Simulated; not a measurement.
Program: an electronic-structure code.

The input (input.yaml):

```yaml
crystal:
  lattice:
    - [7.398636, 0.0, 0.0]
    - [0.0, 7.398636, 0.0]
    - [0.0, 0.0, 7.398636]
  atoms:
    - { symbol: Cl, position: [0.41087985, 0.20589299, 0.86654574] }
    - { symbol: Cl, position: [0.40835487, 0.52639871, 0.86454555] }
    - { symbol: Cl, position: [0.85923729, 0.10652797, 0.07764919] }
    - { symbol: Cl, position: [0.80587438, 0.34479918, 0.19285497] }
    - { symbol: Cl, position: [1.01591664, 1.09353265, 0.5964552] }
    - { symbol: Cl, position: [0.94982325, 0.81955755, 0.54677245] }
    - { symbol: Cl, position: [0.41809509, 0.54279557, 0.51787832] }
    - { symbol: Cl, position: [0.39153459, 0.56518643, 0.21390549] }
    - { symbol: Cl, position: [0.39196864, 0.89006693, 0.85149552] }
    - { symbol: Cl, position: [0.67161836, 0.86255393, 0.7217546] }
    - { symbol: Cl, position: [1.00530005, 0.45659463, 0.76286534] }
    - { symbol: Cl, position: [0.77903851, 0.45771455, 0.61203318] }
basis:
  ecutwfc: 420.0
kpoints:
  mp_grid: { grid: [1, 1, 1] }
hamiltonian:
  xc: pbe
  dispersion: d3bj
scf:
  occupations: { method: fermi_dirac, width: 0.02 }
  lower_state_search: "off"
  max_iter: 54
md:
  timestep: -0.5
  n_steps: 25
  ensemble: nvt_nose_hoover
  temperature: 700.0
  initial_velocities: maxwell_boltzmann
  seed: 179272
  nose_hoover: { tau: 50.0, chain_length: 3 }
```

Run as:

```bash
$ dft run input.yaml --threads 1 --pin off --max-ram 3072MiB --backend cpu --events-out ev --progress --plain --runs-dir out
```

Task: What happens when this is run?

Result: The program refused the input.

```
Error: invalid value for `md.timestep`: must be finite and > 0; got -0.5 fs
```

Cost: a run of the PBE-D3(BJ) dynamics calculation behind this (12 atoms in its input) lasted 0.02 s of wall time on one thread of Intel Xeon Platinum 8488C (Sapphire Rapids). The host was shared, and the program was a development build.
